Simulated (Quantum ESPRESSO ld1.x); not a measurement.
ld1.x (Quantum ESPRESSO 7.5) input

```
 &input
    zed=101.0,
    iswitch=1,
    rel=2,
    dft='RXC-VWN',
    config='[Ar] 3d9',
    rel_dist='energy',
    lsmall=.true.,
    prefix='ld1',
    max_out_wfc=37,
    file_charge='ld1.rho',
 /
```

It prints (banner and zero overlaps left out):

```
     Program LD1 v.7.5 starts

     --------------------------- All-electron run ----------------------------

     dirac relativistic calculation

     atomic number is101.00
     dft =RXC-VWN   lsd =0 sic =0 latt =0  beta=0.20 tr2=1.0E-14
     Exchange-correlation= RXC-VWN
                           (   3   2   0   0   0   0   0)
     mesh =2153 r(mesh) =  99.57185 a.u. xmin = -8.00 dx = 0.00800
     1 Ry =  13.60569312 eV, c = 137.03599908

     n l j   nl                  e(Ry)          e(Ha)          e(eV)
     Spin orbit split results
     1 0 0.5 1S 1( 2.00)    -11059.5773     -5529.7886   -150473.2143
     2 0 0.5 2S 1( 2.00)     -2456.9078     -1228.4539    -33427.9339
     2 1 0.5 2P 1( 2.00)     -2390.2874     -1195.1437    -32521.5169
     2 1 1.5 2P 1( 4.00)     -1941.4417      -970.7208    -26414.6598
     3 0 0.5 3S 1( 2.00)      -902.1171      -451.0585    -12273.9283
     3 1 0.5 3P 1( 2.00)      -873.8522      -436.9261    -11889.3646
     3 1 1.5 3P 1( 4.00)      -761.4730      -380.7365    -10360.3676
     3 2 1.5 3D 1( 4.00)      -721.9533      -360.9766     -9822.6746
     3 2 2.5 3D 1( 5.00)      -699.8159      -349.9079     -9521.4798
     Averaged results
     1 0     1S 1( 2.00)    -11059.5773     -5529.7886   -150473.2143
     2 0     2S 1( 2.00)     -2456.9078     -1228.4539    -33427.9339
     2 1     2P 1( 6.00)     -2091.0569     -1045.5285    -28450.2788
     3 0     3S 1( 2.00)      -902.1171      -451.0585    -12273.9283
     3 1     3P 1( 6.00)      -798.9327      -399.4664    -10870.0332
     3 2     3D 1( 9.00)      -708.6708      -354.3354     -9641.9577

     final scf error:  2.6E-15 reached in  19 iterations

     Etot =  -60381.267035 Ry,  -30190.633518 Ha, -821528.989657 eV

     Ekin =   81089.404751 Ry,   40544.702376 Ha, 1103277.556571 eV
     Encl = -148883.795885 Ry,  -74441.897942 Ha,-2025667.237797 eV
     Eh   =    7916.954016 Ry,    3958.477008 Ha,  107715.646811 eV
     Exc  =    -503.829917 Ry,    -251.914959 Ha,   -6854.955242 eV
```

Run on one thread of a shared host, so times are rough (Intel(R) Xeon(R) Processor @ 2.60GHz): 0.61 s of CPU time, 0.63 s wall, 19 iterations on 2153 mesh points.
